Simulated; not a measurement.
Reactions of C₂H₇ClSi₂ (`Cl[SiH2][SiH]1CC1`).

Computed with an electronic-structure code on PBE0-D4/def2-TZVP structures; ΔE is electronic, products minus reactants. CCSD(T)/CBS is the MP2 limit (def2-TZVPP, def2-QZVPP) plus CCSD(T) − MP2 in def2-TZVPP, frozen cores. This one scheme is used for every species. Functionals use def2-TZVPP. Each species was taken in one conformer, which may not be the lowest. Close contacts that the SMILES don't draw, and that count in the energies: H···Si 1.62 Å in `C[Si]1(Cl)C[SiH2]1`.

```csv
reaction,HF/CBS(def2) (eV),PBE-D4 (eV),PBE0-D4 (eV),CCSD/CBS(def2) (eV),CCSD(T)/CBS(def2) (eV)
`Cl[SiH2][SiH]1CC1` + H–F → `F[SiH]1CC1` + `[SiH3]Cl`,-1.63,-0.92,-0.99,-1.21,-1.13
`Cl[SiH2][SiH]1CC1` + `N[Si](F)(F)Cl` → `F[Si](F)(Cl)N[SiH2]Cl` + `C1C[SiH2]1`,-0.80,-0.40,-0.46,-0.62,-0.59
`Cl[SiH2][SiH]1CC1` → `C[Si]1(Cl)C[SiH2]1`,-0.03,-0.28,-0.24,-0.21,-0.23
`Cl[SiH2][SiH]1CC1` + `C=C=N` → `C=C=N[SiH2]Cl` + `C1C[SiH2]1`,-0.92,-0.45,-0.52,-0.67,-0.63
`Cl[SiH2][SiH]1CC1` + H₂ → `C1C[SiH2]1` + `[SiH3]Cl`,-0.51,0.07,0.00,-0.17,-0.09
`Cl[SiH2][SiH]1CC1` + H₂ → `[SiH3][SiH]1CC1` + HCl,0.60,0.75,0.74,0.72,0.76
```

Largest T1 diagnostic: 0.015, for `C=C=N`.

Wall-clock times of runs on species here: CCSD(T)/def2-TZVPP single point (13 runs), 0.1 s to 3.3 min each. They ran on 2 to 4 threads of various Arm Neoverse and Intel Xeon processors (where recorded), plus one NVIDIA H100 GPU for 2 of the runs. Some shared hosts and GPUs; development build.
